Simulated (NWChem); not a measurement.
```
           SMILES  formula  geometry optimised at
-  --------------  -------  ---------------------
A  [Zn]([NH2])[I]   ZnNH2I          PBE0/def2-SVP
B          N[Te]I   NH2TeI          PBE0/def2-SVP
C  [Be]([I])[NH2]   BeNH2I          PBE0/def2-SVP
D          N[Se]I   NH2SeI          PBE0/def2-SVP
```

### Question
Rank by vertical ionisation energy (ΔSCF), lowest first, as NWChem gives it at CAM-B3LYP/def2-SVP; def2 core potentials past Kr. Flexible species stand in one conformer each, which need not be the lowest.

### Answer
B (8.38 eV), D (8.76 eV), A (9.21 eV), C (9.58 eV)
